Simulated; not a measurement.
Hg IV, 77 electrons, occupied as [Kr] 4d10 4f14 5s2 5p5 5d9 5f1 (not the ground configuration). Method: scalar-relativistic Kohn-Sham, exchange-only LDA, spin-polarised, spherical densities, finite nucleus; open shells are filled with parallel spins first (spin-orbit coupling, left out, can overturn this in heavy ions); Fermi nuclear charge, rms radius 5.4648 fm; computed with a radial shooting solver on a logarithmic mesh with Libxc functionals.

Unscreened Slater integrals over Kohn-Sham orbitals (hartree). They are taken over the spin-up orbitals. Empty in this configuration: 6s.

| integral | value |
|---|---|
| F0(5f,5f) | 0.25052 |
| F2(5f,5f) | 0.12693 |
| F4(5f,5f) | 0.081712 |
| F6(5f,5f) | 0.059441 |
| F0(5f,5d) | 0.32416 |
| F2(5f,5d) | 0.091319 |
| F4(5f,5d) | 0.045976 |
| G1(5f,5d) | 0.072387 |
| G3(5f,5d) | 0.042916 |
| G5(5f,5d) | 0.029889 |
| F0(5f,5p) | 0.32962 |
| F2(5f,5p) | 0.065433 |
| G2(5f,5p) | 0.025127 |
| G4(5f,5p) | 0.016799 |
| F0(5f,4f) | 0.33596 |
| F2(5f,4f) | 0.022237 |
| F4(5f,4f) | 0.0065146 |
| F6(5f,4f) | 0.0036831 |
| G0(5f,4f) | 0.0046101 |
| G2(5f,4f) | 0.0049671 |
| G4(5f,4f) | 0.0036727 |
| G6(5f,4f) | 0.0028004 |
| F0(5f,6s) | 0.30282 |
| G3(5f,6s) | 0.089229 |
| F0(5d,5d) | 0.67495 |
| F2(5d,5d) | 0.35450 |
| F4(5d,5d) | 0.23700 |
| F0(5d,5p) | 0.75517 |
| F2(5d,5p) | 0.38135 |
| G1(5d,5p) | 0.46344 |
| G3(5d,5p) | 0.28854 |
| F0(5d,4f) | 0.86684 |
| F2(5d,4f) | 0.21153 |
| F4(5d,4f) | 0.099810 |
| G1(5d,4f) | 0.066977 |
| G3(5d,4f) | 0.064962 |
| G5(5d,4f) | 0.052532 |
| F0(5d,6s) | 0.48859 |
| G2(5d,6s) | 0.10932 |
| F0(5p,5p) | 0.87966 |
| F2(5p,5p) | 0.47481 |
| F0(5p,4f) | 1.0832 |
| F2(5p,4f) | 0.33806 |
| G2(5p,4f) | 0.12448 |
| G4(5p,4f) | 0.10689 |
| F0(5p,6s) | 0.51132 |
| G1(5p,6s) | 0.042976 |
| F0(4f,4f) | 1.8953 |
| F2(4f,4f) | 0.94571 |
| F4(4f,4f) | 0.60317 |
| F6(4f,4f) | 0.43686 |
| F0(4f,6s) | 0.54772 |
| G3(4f,6s) | 0.017779 |
| F0(6s,6s) | 0.41837 |

Derived for the open shells (J is the average intra-shell exchange parameter used in DFT+U). 5p: J = F2/5 = 0.09496 hartree. 5d: Racah B = F2/49 - 5 F4/441 = 0.004548 hartree, C = 35 F4/441 = 0.01881 hartree, C/B = 4.14, F4/F2 = 0.669, J = (F2 + F4)/14 = 0.04225 hartree. 5f: F4/F2 = 0.644, F6/F2 = 0.468, J = (286 F2 + 195 F4 + 250 F6)/6435 = 0.01043 hartree.

Timing: the run behind this needed 0.26 s of wall time on one thread (processor not recorded).
